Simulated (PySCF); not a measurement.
Constitutional and geometric isomers with formula CH5BN2. Gas-phase values, no solvent. One relaxed conformer stands for each flexible species; it need not be the lowest. Strings in code marks are SMILES.

Calculation: B3LYP-D3(BJ)/def2-TZVP (PySCF 2.14.0). All candidates: neutral, multiplicity 1. B3LYP has the VWN-RPA correlation part, as in Gaussian. Excitations are Tamm–Dancoff values on a coarser integration grid. The basis has no diffuse functions, so Rydberg states are missing or too high.

```json
{
 "S1 excitation (TDA)": "5.19 eV",
 "T1 excitation (TDA)": "4.36 eV",
 "brightest of the four lowest singlets (TDA)": "6.14 eV"
}
```

Question: Identify which member has these values.
A. `[H]/N=B/NC` (C–N–B–N torsion 81°)
B. `[H]/N=C(\B)N` (H–B–C–N torsion -122°, N–C–N–H torsion 7°)
C. `[H]/N=C/NB` (H–B–N–C torsion 0°, B–N–C–N torsion 0°)
D. `[H]/N=C\BN` (N–C–B–N torsion -180°, C–B–N–H torsion 0°)

Answer: C, `[H]/N=C/NB` (H–B–N–C torsion 0°, B–N–C–N torsion 0°). The others give `[H]/N=C\BN` (N–C–B–N torsion -180°, C–B–N–H torsion 0°): 4.03 eV, 3.16 eV, 6.96 eV; `[H]/N=B/NC` (C–N–B–N torsion 81°): 5.73 eV, 5.49 eV, 6.66 eV; `[H]/N=C(\B)N` (H–B–C–N torsion -122°, N–C–N–H torsion 7°): 3.80 eV, 2.97 eV, 4.33 eV
